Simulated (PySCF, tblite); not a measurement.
Species: CH₆N₂Si₂.
Cartesian coordinates in Å at the GFN2-xTB level; atoms count from 1:
```
atom  x, y, z in Å
N1    -0.869    2.941   -0.760
C2    -0.690    1.809   -0.710
Si3   -0.391   -0.044   -0.565
N4    -1.586   -0.791    0.426
Si5    1.706   -0.405    0.329
H6    -0.696   -0.511   -1.923
H7    -1.508   -0.760    1.430
H8    -2.557   -0.754    0.160
H9     1.663   -1.302    1.488
H10    2.587   -1.019   -0.667
H11    2.346    0.838    0.767
```

The calculation used PBE0/pcSseg-1 in PySCF (dipole) on a GFN2-xTB geometry, gas phase.

Take the most abundant isotopes and a rigid rotor. The values belong to one conformer with, in the numbering `[N:1]#[C:2][Si@H:3]([NH2:4])[SiH3:5]`, C2–Si3–N4–H -81° and 61°.

(1) What are A, B and C (cm⁻¹)?

(2) Classify the top.

(3) Is it planar, by Δ = Ic − Ia − Ib?

(4) Give the other two planar moments, Paa and Pbb, and the rms extents of the mass along the axes.

(5) Where do the levels up to J = 2 lie, in MHz?

(6) Which lines would a microwave search look for?

Results:

(1) Ia = 132.62, Ib = 246.69, Ic = 344.75 u·Å²; 505379 MHz·u·Å²/I gives 3811, 2049 and 1466 MHz, that is A = 0.12711, B = 0.06834, C = 0.04890 cm⁻¹.

(2) An asymmetric top: κ = (2 × 2049 − 3811 − 1466)/(3811 − 1466) = -0.50.

(3) Not planar: Δ = Ic − Ia − Ib = -34.56 u·Å². For a rigid frame Δ = −2 Σ m c², so Σ m c² = 17.28 u·Å² lies off the ab plane: 8.19 from hydrogen and 9.09 from heavier atoms. The atom farthest from that plane is 1.85 Å away.

(4) Paa = Σ m a² = (Ib + Ic − Ia)/2 = 229.41 and Pbb = Σ m b² = (Ia + Ic − Ib)/2 = 115.34 u·Å². With the mass M = 102.01 u, the rms extents √(P/M) along a, b and c are 1.50, 1.06, 0.41 Å.

(5) Above 0(0,0):
J = 1: 1(0,1) 3515, 1(1,1) 5277, 1(1,0) 5859
J = 2: 2(0,2) 10422, 2(1,2) 11723, 2(1,1) 13471, 2(2,1) 18757, 2(2,0) 18879
Those of J = 1 are B + C, A + C and A + B.

(6) The dipole components are |μa| = 2.77 D, |μb| = 2.35 D, |μc| = 0.20 D. The squared components, which scale the intensities, stand as 1.00 : 0.72 : 0.01 (a : b : c). Some lines, for components of 0.1 D or more:

| type | branch | J(Ka,Kc) | MHz | lower level (cm⁻¹) |
| --- | --- | --- | --- | --- |
| a | Q | 3(2,1) ← 3(2,2) | 579 | 0.977 |
| c | Q | 4(2,3) ← 4(1,3) | 3535 | 1.325 |
| c | Q | 2(2,1) ← 2(1,1) | 5286 | 0.449 |
| b | Q | 4(1,3) ← 4(0,4) | 6155 | 1.120 |
| a | R | 2(1,2) ← 1(1,1) | 6446 | 0.176 |
| b | Q | 2(2,1) ← 2(1,2) | 7034 | 0.391 |
| a | R | 3(2,1) ← 2(2,0) | 11001 | 0.630 |
| b | R | 2(2,1) ← 1(1,0) | 12898 | 0.195 |
| b | R | 2(2,0) ← 1(1,1) | 13603 | 0.176 |
| a | R | 4(2,2) ← 3(2,1) | 14954 | 0.997 |
| c | R | 4(1,3) ← 3(0,3) | 19220 | 0.684 |
| c | R | 3(3,0) ← 2(2,0) | 20774 | 0.630 |
| b | R | 4(3,2) ← 3(2,1) | 24018 | 0.997 |

Its lowest GFN2-xTB frequency is 7 cm⁻¹, too small to tell a flat minimum from a shallow saddle. These are rigid-rotor constants of the computed structure; measured ground-state constants (B0) also hold zero-point vibration. A rigid rotor knows nothing of inversion at nitrogen or internal rotation, which can split or shift real lines. Quadrupole hyperfine structure (14N) is left out.

The run took 11 s of wall time on one thread, Arm Neoverse V1 (aarch64), on a shared host, and the process peaked at 0.61 GiB of memory. This is the PBE0/pcSseg-1 job that gave the dipole, with the shieldings it also computed.
